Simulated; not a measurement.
Reaction (isomerisation): `C[O][GeH]([OH])[F]` → `[OH][GeH]([OH])[CH2]F`

Program: an electronic-structure code. Geometries: PBE0-D4/def2-TZVP. ΔE: electronic, gas phase. CCSD(T)/CBS adds triple-zeta CCSD(T) − MP2 to the extrapolated MP2 energy (def2 sets, frozen cores). Functionals use def2-TZVPP. For Ge outer-core shells are correlated without core-valence functions, which leaves a few kJ/mol of doubt a bond. Scalar relativity is left out up to krypton. One conformer a species, not always the lowest.

`C[O][GeH]([OH])[F]`:

Cartesian coordinates in Å:
```
C 1.459 0.396 -0.470
O 0.800 -0.797 -0.086
Ge -0.854 -0.760 0.472
O -1.855 0.174 -0.632
F -0.927 0.126 1.966
H 1.667 1.033 0.395
H 2.406 0.113 -0.931
H 0.873 0.966 -1.198
H -1.322 -2.190 0.687
H -2.247 0.939 -0.203
```

`[OH][GeH]([OH])[CH2]F`:

```xyz
10

O     1.094   -1.002    1.295
Ge    0.616    0.014   -0.083
O     0.319   -1.021   -1.494
C    -1.116    0.869    0.274
F    -1.312    1.934   -0.590
H     0.566   -1.802    1.361
H     1.788    0.980   -0.300
H     1.122   -1.361   -1.895
H    -1.926    0.148    0.129
H    -1.151    1.240    1.302
```

| species | PBE-D4 energy (Eh) |
| --- | --- |
| `C[O][GeH]([OH])[F]` | -2367.99914 |
| `[OH][GeH]([OH])[CH2]F` | -2367.96323 |

Work out ΔE.

ΔE = (-2367.96323) − (-2367.99914) = 0.03591 Eh = +0.98 eV. CCSD(T)/CBS gives +1.07 eV.

Largest T1 diagnostic among the species: 0.012.

From PBE to PBE0 (25 % exact exchange), in def2-TZVPP and without D4, ΔE moves by +0.04 eV. In def2-TZVPP, CCSD(T) changes the Hartree–Fock value by −0.14 eV (the triples alone add −0.01 eV) and MP2 changes it by −0.10 eV.

Wall times of runs on species here (10 atoms): PBE-D4/def2-TZVPP single point (2 runs), 2.5 to 3.1 s each on 2 to 4 threads; CCSD(T)/def2-TZVPP single point (2 runs), 7 s to 4.5 min each on 2 to 4 threads, plus one NVIDIA H100 GPU for one of the runs. They ran on AMD EPYC 7R13 or Arm Neoverse V1. The hosts and some GPUs were shared, and the program was a development build.
